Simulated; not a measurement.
Be, configuration [He] 2s2 (the NIST ground configuration).

All-electron calculation, non-relativistic Kohn-Sham, PBE, spin-polarised, spherical densities, point nucleus. Program: a radial shooting solver on a logarithmic mesh with Libxc functionals.

Energy parts (Ry):
part                     energy
total                 -29.25990
kinetic                29.11666
electron-nucleus      -67.27610
Hartree                14.33756
exchange-correlation   -5.43801

Orbitals (lengths in bohr, moments of r in powers of bohr):
orbital	occ.	eigenvalue (Ry)	<1/r>
1s	2	-7.80522	3.661
2s	2	-0.41224	0.5438

The highest occupied level is 2s at -5.609 eV. Summed over all electrons, <r^2> = 16.78 bohr^2, which gives a Langevin (diamagnetic) susceptibility term of -13.3 x 10^-6 cm^3/mol. The electron density at the nucleus is 35.75 e/bohr^3.

Cost: the calculation behind this needed 0.14 s on one thread (processor not recorded).
